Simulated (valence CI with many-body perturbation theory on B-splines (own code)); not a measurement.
**Energy levels of Lr98+**

Calculated by configuration interaction combined with many-body perturbation theory (CI+MBPT): three valence electrons over a frozen Dirac-Fock core [He], a basis of 11 s, 11 p, 9 d, 7 f, 5 g, 2 h, 1 i functions for each j, with the one-electron correlation potential Σ1, the two-electron term Σ2, the three-electron term Σ3, Breit, model QED; selected CI, second order for the rest (own B-spline code, finite nucleus).

The last digits are not significant, and no measured levels were compared; by estimate large intervals hold to a few tenths of a per cent, small ones and those within an open d or f shell to about a per cent.

Levels 46 to 82 of 82, with energies above the lowest level, (2s^2 2p1/2) J=1/2. "Leading %" is the weight of the configuration and term that name the level; weights of strongly mixed levels are sums over their largest components and can fall short. In the jj column 3d3/2^4 stands for four electrons in 3d with j = 3/2. Lifetimes count E1, E2, E3, M1 and M2 decay at the calculated energies, and are blank where another channel may lead or the interval is too uncertain; long ones can be off by a factor of two.

| No. | Configuration | Term | J | E (eV) | Leading % | Leading jj | g | Lifetime |
| --- | --- | --- | --- | --- | --- | --- | --- | --- |
| 46 | 2s.2p.3s | 2P° | 1/2 | 32095 | 89 | 2s 2p3/2 3s (100 %) | 0.810 | 397 as |
| 47 | 2s.2p.3p | 2D | 5/2 | 32097 | 44 | 2s 2p3/2 3p1/2 (100 %) | 1.259 | 419 as |
| 48 | 2s.2p.3p | 4P | 3/2 | 32102 | 45 | 2s 2p3/2 3p1/2 (100 %) | 1.578 | 1.05 fs |
| 49 | 2s.2p.3s | 2P° | 3/2 | 32112 | 82 | 2s 2p3/2 3s (100 %) | 1.344 | 717 as |
| 50 | 2s.2p.3p | 2P | 1/2 | 32243 | 45 | 2s 2p3/2 3p1/2 (99 %) | 1.254 | 343 as |
| 51 | 2s.2p.3p | 2D | 3/2 | 32244 | 60 | 2s 2p3/2 3p1/2 (99 %) | 0.938 | 520 as |
| 52 | 2p2.3s | 4P | 3/2 | 32432 | 88 | 2p1/2 2p3/2 3s (100 %) | 1.617 | 854 as |
| 53 | 2p2.3s | 2D | 5/2 | 32445 | 66 | 2p1/2 2p3/2 3s (100 %) | 1.260 | 783 as |
| 54 | 2p2.3s | 2P | 1/2 | 32449 | 66 | 2p1/2 2p3/2 3s (99 %) | 1.262 | 447 as |
| 55 | 2p2.3s | 2D | 3/2 | 32459 | 64 | 2p1/2 2p3/2 3s (99 %) | 0.902 | 467 as |
| 56 | 2p2.3p | 4P° | 1/2 | 32533 | 50 | 2p1/2 2p3/2 3p1/2 (100 %) | 1.706 | 244 as |
| 57 | 2p2.3p | 4D° | 3/2 | 32537 | 53 | 2p1/2 2p3/2 3p1/2 (100 %) | 1.083 | 246 as |
| 58 | 2p2.3p | 2F° | 5/2 | 32544 | 51 | 2p1/2 2p3/2 3p1/2 (100 %) | 0.993 | 248 as |
| 59 | 2s2.4s | 2S | 1/2 | 32574 | 98 | 2s^2 4s (98 %) | 1.975 | 1.01 fs |
| 60 | 2s2.4p | 2P° | 1/2 | 32631 | 98 | 2s^2 4p1/2 (98 %) | 0.641 | 1.71 fs |
| 61 | 2p2.3p | 2P° | 3/2 | 32645 | 44 | 2p1/2 2p3/2 3p1/2 (99 %) | 1.260 | 249 as |
| 62 | 2s.2p.4s | 4P° | 1/2 | 32886 | 79 | 2s 2p1/2 4s (100 %) | 2.224 | 1.02 fs |
| 63 | 2s.2p.4s | 4P° | 3/2 | 32924 | 56 | 2s 2p1/2 4s (100 %) | 1.477 | 988 as |
| 64 | 2s.2p.4p | 4D | 1/2 | 32935 | 68 | 2s 2p1/2 4p1/2 (100 %) | 0.337 | 926 as |
| 65 | 2s.2p.4s | 2P° | 1/2 | 32939 | 90 | 2s 2p1/2 4s (100 %) | 0.729 | 1.03 fs |
| 66 | 2s.2p.4p | 4D | 3/2 | 32973 | 38 | 2s 2p1/2 4p1/2 (100 %) | 1.032 | 650 as |
| 67 | 2s.2p.4p | 4P | 1/2 | 32996 | 41 | 2s 2p1/2 4p1/2 (100 %) | 1.728 | 980 as |
| 68 | 2p2.4s | 4P | 1/2 | 33431 | 44 | 2p1/2^2 4s (98 %) | 1.977 | 1.02 fs |
| 69 | 2p2.4p | 2P° | 1/2 | 33477 | 48 | 2p1/2^2 4p1/2 (98 %) | 0.640 | 477 as |
| 70 | 2s2.4p | 2P° | 3/2 | 33518 | 98 | 2s^2 4p3/2 (98 %) | 1.316 | 4.63 fs |
| 71 | 2s2.4d | 2D | 3/2 | 33550 | 98 | 2s^2 4d3/2 (98 %) | 0.781 | 298 as |
| 72 | 2s2.4d | 2D | 5/2 | 33756 | 98 | 2s^2 4d5/2 (98 %) | 1.184 | 364 as |
| 73 | 2s2.4f | 2F° | 5/2 | 33770 | 98 | 2s^2 4f5/2 (98 %) | 0.840 | 698 as |
| 74 | 2s.2p.4p | 4P | 3/2 | 33829 | 31 | 2s 2p1/2 4p3/2 (100 %) | 1.362 | 2.05 fs |
| 75 | 2s.2p.4d | 4F° | 3/2 | 33857 | 57 | 2s 2p1/2 4d3/2 (100 %) | 0.688 | 582 as |
| 76 | 2s2.4f | 2F° | 7/2 | 33865 | 98 | 2s^2 4f7/2 (98 %) | 1.127 | 739 as |
| 77 | 2s.2p.4p | 2D | 5/2 | 33870 | 43 | 2s 2p1/2 4p3/2 (100 %) | 1.280 | 4.72 fs |
| 78 | 2s.2p.4p | 2D | 3/2 | 33872 | 39 | 2s 2p1/2 4p3/2 (100 %) | 1.245 | 1.23 fs |
| 79 | 2s.2p.4p | 2P | 1/2 | 33873 | 45 | 2s 2p1/2 4p3/2 (100 %) | 1.374 | 894 as |
| 80 | 2s.2p.4d | 2F° | 5/2 | 33895 | 39 | 2s 2p1/2 4d3/2 (100 %) | 0.962 | 1.10 fs |
| 81 | 2s.2p.4d | 2D° | 3/2 | 33902 | 28 | 2s 2p1/2 4d3/2 (100 %) | 0.998 | 294 as |
| 82 | 2s.2p.4d | 4D° | 1/2 | 33906 | 51 | 2s 2p1/2 4d3/2 (100 %) | 0.483 | 244 as |

Run time: the calculation behind this took 1.8 min of wall time on one thread of Arm Neoverse V1. The host was shared, so the time is rough.
